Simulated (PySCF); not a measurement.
Screening by computed properties: pick the candidate that meets the target.

Each SMILES stands for a single optimised conformer of the isolated species, non-relativistic unless stated; the electronic structure was computed with PySCF and density fitting.

Dipoles, sizes and rotational constants follow the conformer. The torsions of the flexible species, by atom-mapped SMILES:
- `[CH3:1]/[CH:2]=[CH:3]/[S:4]([CH3:5])(=[O:6])=[O:7]`: C2–C3–S4–C5 -112°
- `[CH3:1][O:2]/[CH:3]=[CH:4]/[S@:5]([CH3:6])=[O:7]`: C1–O2–C3–C4 -1°, C3–C4–S5–C6 108°
- `[CH2:1]=[CH:2][S:3](=[O:4])(=[O:5])[CH2:6][CH3:7]`: C1–C2–S3–O4 18°, C2–S3–C6–C7 -59°
- `[CH2:1]=[CH:2][CH2:3][S:4]([CH3:5])(=[O:6])=[O:7]`: C1–C2–C3–S4 -114°, C2–C3–S4–C5 65°
- `[CH3:1][CH:2]([CH3:3])[CH:4]=[O:5]`: C1–C2–C4–O5 122°
- `[CH3:1][NH:2][Si:3]([NH2:4])([NH2:5])[F:6]`: C1–N2–Si3–N4 46°, H–N4–Si3–N2 -91°, H–N4–Si3–N2 49°, H–N5–Si3–N2 -60°, H–N5–Si3–N2 165°

Question: Wanted: HOMO–LUMO gap below 5 eV (PBE0/def2-SVPD) and dipole moment below 5.1 D (PBE0/def2-SVPD), at GFN2-xTB geometries. Which candidate meets both?
A. `C#CC1=CC(C#N)=C[SiH2]1`
B. `C/C=C/S(C)(=O)=O`
C. `CO/C=C/[S@](C)=O`
D. `C=CS(=O)(=O)CC`

Answer: A. Computed values:
```csv
species,HOMO–LUMO gap,dipole moment
C#CC1=CC(C#N)=C[SiH2]1,4.18 eV,4.04 D
CO/C=C/[S@](C)=O,6.55 eV,4.69 D
C=CS(=O)(=O)CC,6.96 eV,4.97 D
C/C=C/S(C)(=O)=O,7.35 eV,5.18 D
```

Question: Wanted: HOMO energy above -6.8 eV (PBE0/def2-SVPD) and electronic spatial extent ⟨r²⟩ about the centre of nuclear charge above 1000 bohr² (PBE0/def2-SVPD), at GFN2-xTB geometries. Which candidate meets both?
A. `CC(C)C=O`
B. `C/C=C/S(C)(=O)=O`
C. `C=CCS(C)(=O)=O`
D. `O(C)/C=C/[S@@](=O)C`
E. `C#CC1=CC(C#N)=C[SiH2]1`

Answer: D. Computed values:
```
               species  HOMO energy  electronic spatial extent ⟨r²⟩ about the centre of nuclear charge
      C/C=C/S(C)(=O)=O     -8.26 eV                                                         1043 bohr²
        C=CCS(C)(=O)=O     -7.92 eV                                                          921 bohr²
              CC(C)C=O     -7.38 eV                                                          477 bohr²
C#CC1=CC(C#N)=C[SiH2]1     -7.04 eV                                                         1552 bohr²
   O(C)/C=C/[S@@](=O)C     -6.61 eV                                                         1186 bohr²
```

Question: Wanted: smallest rotational constant between 0.8 GHz and 1.1 GHz (GFN2-xTB) and lowest triplet excitation (Tamm–Dancoff) below 5 eV (TDA PBE0/def2-SVPD), at GFN2-xTB geometries. Which candidate meets both?
A. `CN[Si](N)(N)F`
B. `C#CC1=CC(C#N)=C[SiH2]1`
C. `CO/C=C/[S@](C)=O`
D. `C(=C\C)/S(C)(=O)=O`
E. `CC(C)C=O`

Answer: C. Computed values:
```csv
species,smallest rotational constant,lowest triplet excitation (Tamm–Dancoff)
C#CC1=CC(C#N)=C[SiH2]1,0.684 GHz,2.00 eV
CO/C=C/[S@](C)=O,0.996 GHz,4.29 eV
C(=C\C)/S(C)(=O)=O,1.284 GHz,4.41 eV
CN[Si](N)(N)F,1.990 GHz,5.90 eV
CC(C)C=O,2.844 GHz,3.64 eV
```

Question: Wanted: static isotropic polarisability between 60 au and 100 au (PBE0/def2-SVPD) and lowest singlet excitation above 5.8 eV (TDDFT PBE0/def2-SVPD), at GFN2-xTB geometries. Which candidate meets both?
A. `C(C)(C=O)C`
B. `C/C=C/S(C)(=O)=O`
C. `C#CC1=CC(C#N)=C[SiH2]1`
D. `CO/C=C/[S@](C)=O`
E. `C=CS(=O)(=O)CC`

Answer: B. Computed values:
| species | static isotropic polarisability | lowest singlet excitation |
| --- | --- | --- |
| C(C)(C=O)C | 52.8 au | 4.29 eV |
| C=CS(=O)(=O)CC | 74.7 au | 5.58 eV |
| C/C=C/S(C)(=O)=O | 77.2 au | 6.05 eV |
| CO/C=C/[S@](C)=O | 81.1 au | 5.45 eV |
| C#CC1=CC(C#N)=C[SiH2]1 | 115.3 au | 3.54 eV |

Timing: 7 timed runs behind this (TDDFT PBE0/def2-SVPD; inputs of 13 to 15 atoms) took 14 to 66 s of wall time each (median 32 s), on one thread of various AMD EPYC, Arm Neoverse and Intel Xeon processors (where recorded). Some hosts were shared with other jobs, which can slow a run.
